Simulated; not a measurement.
Program: an electronic-structure code. Geometries: PBE0-D4/def2-TZVP. ΔE: electronic, gas phase. CCSD(T)/CBS is the MP2 limit (def2-TZVPP, def2-QZVPP) plus CCSD(T) − MP2 in def2-TZVPP, frozen cores. This one scheme is used for every species. Functionals use def2-TZVPP. For Ge outer-core shells are correlated without core-valence functions, which leaves a few kJ/mol of doubt a bond. Scalar relativity is left out up to krypton.

Consider the silylene formation by 1,1-elimination: `[CH3][GeH2][C]#C[SiH](C)F` → `C#[C][GeH2][CH3]` + `C[Si]F`.

```
         level  ΔE (kJ/mol)
    r2SCAN0-D4        263.2
         BHLYP        239.5
       LC-ωPBE        249.8
MP2/def2-QZVPP        259.4
```

(1) What does CCSD(T)/CBS give? (Best estimate.)

Largest T1 diagnostic among the species: 0.014.

Results:

(1) The program gave: +242.0 kJ/mol. The listed levels differ from it by 21.2, -2.5, 7.8, 17.4 kJ/mol.

From PBE to PBE0 (25 % exact exchange), in def2-TZVPP and without D4, ΔE moves by +15.4 kJ/mol. Leaving LDA and LC-ωPBE aside and taking each functional with its dispersion term where it has one, the values, not all of them listed here, spread over 42.4 kJ/mol, from BLYP-D4 to r2SCAN0-D4. LDA lies +27.7 kJ/mol from PBE without D4.

CCSD(T)/CBS has its own doubt, a few kJ/mol and more with outer-core shells, so smaller differences from it don't rank the levels.

Wall times of runs on species here (6 to 16 atoms): BLYP-D4/def2-TZVPP single point (3 runs), 1.1 to 7.5 s each on 3 to 4 threads, plus one NVIDIA H100 GPU for one of the runs; CCSD(T)/def2-QZVPP single point, 2 min on 4 threads. They ran on Arm Neoverse N1 or Arm Neoverse V1 (where recorded). Some hosts and some GPUs were shared with other jobs. The program was a development build.
